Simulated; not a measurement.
Compare A (`C=C[SiH](Cl)C=C`) with its isomer B (`C=C1[SiH2]CC1Cl`).

Computed with an electronic-structure code on PBE0-D4/def2-TZVP structures; ΔE is electronic, products minus reactants. CCSD(T)/CBS adds triple-zeta CCSD(T) − MP2 to the extrapolated MP2 energy (def2 sets, frozen cores). DFT in def2-TZVPP. B3LYP here is the variant with VWN-RPA as its local correlation; programs differ in this. One conformer a species, not always the lowest.

**Question.** Which is lower in electronic energy at CCSD(T)/CBS, and by how much? (Best estimate.)

**Answer.** The program gave: A, by 157.2 kJ/mol.

**Question.** Give E(B) − E(A) in kJ/mol with MP2/def2-TZVPP, PBE0-D4, B3LYP-D4, PBE-D4, CCSD(T)/def2-TZVPP, B2PLYP, ωB97M-V. (An estimate is asked.)

**Answer.** The calculation gave: MP2/def2-TZVPP 147.9, PBE0-D4 135.2, B3LYP-D4 160.8, PBE-D4 133.0, CCSD(T)/def2-TZVPP 155.3, B2PLYP 161.2, ωB97M-V 152.0. None reverses the order clearly.

Largest T1 diagnostic: 0.011.

The D4 term adds −4.3 kJ/mol with B3LYP and −1.8 kJ/mol with PBE0; it sums over pairs of atoms, weighted by their polarisabilities, and B3LYP, whose exchange is more repulsive, gets the larger term. In def2-TZVPP, CCSD(T) changes the Hartree–Fock value by −35.7 kJ/mol (the triples alone add −4.1 kJ/mol) and MP2 changes it by −43.1 kJ/mol.

Wall times of runs on species here (13 atoms): B3LYP-D4/def2-TZVPP single point (2 runs), 2.5 to 4.1 s each; PBE0-D4/def2-TZVP relaxation (2 runs), 17 to 19 s each. They ran on one NVIDIA H100 GPU, with 2 threads of AMD EPYC 7R13. The hosts and some GPUs were shared with other jobs. The program was a development build.
